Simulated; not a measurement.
The numbers below are computed, except where a source is named.
Q: The neptunium ion Np12+, 81 electrons, occupied as [Hg] 6p1. Code: a radial shooting solver on a logarithmic mesh with Libxc functionals. Model: scalar-relativistic Kohn-Sham, BLYP, spin-polarised, spherical densities, point nucleus; open shells are filled with parallel spins first (spin-orbit coupling, left out, can overturn this in heavy ions). Some entries of the table are withheld. Estimate them.

orbital,occ.,eigenvalue (eV),r(max) (bohr)
1s up,1,-119432.7,0.007952
1s down,1,-119432.6,0.007952
2s up,1,-22580.59,0.04745
2s down,1,-22580.56,0.04745
2p up,3,-18706.54,0.04071
2p down,3,-18706.49,0.04071
3s up,1,-5866.321,0.1344
3s down,1,-5866.276,0.1344
3p up,3,-4794.520,0.1376
3p down,3,-4794.470,0.1376
3d up,5,-3884.045,0.1125
3d down,5,-3883.997,0.1125
4s up,1,-1646.926,0.2991
4s down,1,-1646.853,0.2991
4p up,3,-1296.947,0.3203
4p down,3,-1296.870,0.3203
4d up,5,-951.4568,0.3232
4d down,5,-951.3733,0.3232
4f up,7,-587.4907,0.2800
4f down,7,-587.4049,0.2800
5s up,1,-512.6507,0.6182
5s down,1,-512.4618,0.6182
5p up,3,-402.2098,0.6861
5p down,3,-402.0051,0.6861
5d up,5,-286.4016,(1)
5d down,5,-286.0823,(2)
6s up,1,-213.6882,1.235
6s down,1,-212.4126,1.232
6p up,1,(3),1.399
6p down,0,(4),1.397

A: 
(1) 5d up r(max) (bohr): 0.7679
(2) 5d down r(max) (bohr): 0.7677
(3) 6p up eigenvalue (eV): -177.9807
(4) 6p down eigenvalue (eV): -176.5485

Cost: the calculation behind this needed 0.45 s on one thread (processor not recorded).
